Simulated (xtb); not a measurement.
C2H2Cl2, charge +1, doublet, geometry from GFN2-xTB (a state made from the parent by changing its charge; the spin is typed, not shown lowest). Base run: GFN2-xTB run with xtb 6.7.1.

Geometry (Å):
```xyz
6

Cl     2.0753     0.3549     0.0182
C      0.5831    -0.3670    -0.0010
C     -0.5831     0.3670     0.0010
Cl    -2.0753    -0.3549    -0.0182
H      0.5581    -1.4551    -0.0155
H     -0.5581     1.4551     0.0155
```
Charge +1, spin multiplicity 2.
All else is at xtb's defaults.
Base energy -13.85072 Eh.

Each row names what was changed in the base input (with any setting that the change needs).

```tsv
change	ΔE vs base (kcal/mol)	G_solv (kcal/mol)	SCF cycles
base	0.000	-	11
acc = 0.0001	0.000	-	15
gbsa = thf	-54.00	-55.49	11
file = coord	0.000	-	11
etemp = 3000	-3.05	-	11
alpb = ch2cl2	-50.45	-50.76	11
etemp = 10000	-35.29	-	11
alpb = methanol	-56.28	-57.23	11
```

ALPB and GBSA are two models with their own fitted parameters for each solvent, which aren't always the measured dielectric constant.
